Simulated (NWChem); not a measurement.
|  | SMILES | formula | geometry optimised at |
|---|---|---|---|
| A | [SH][Al]([SH])[SH] | AlH3S3 | PBE0/def2-SVP |
| B | [Zn]([OH])[SiH3] | ZnSiH4O | PBE0/def2-SVP |
| C | O[Te][SiH3] | SiH4TeO | PBE0/def2-SVP |
| D | [OH][Be][SiH3] | BeSiH4O | PBE0/def2-SVP |

**Question.** Rank by vertical ionisation energy (ΔSCF), lowest first, as NWChem gives it at B3LYP/def2-SVP; def2 core potentials past Kr. Flexible species stand in one conformer each, which need not be the lowest.

**Answer.** C (8.53 eV), A (9.44 eV), B (9.78 eV), D (10.26 eV)
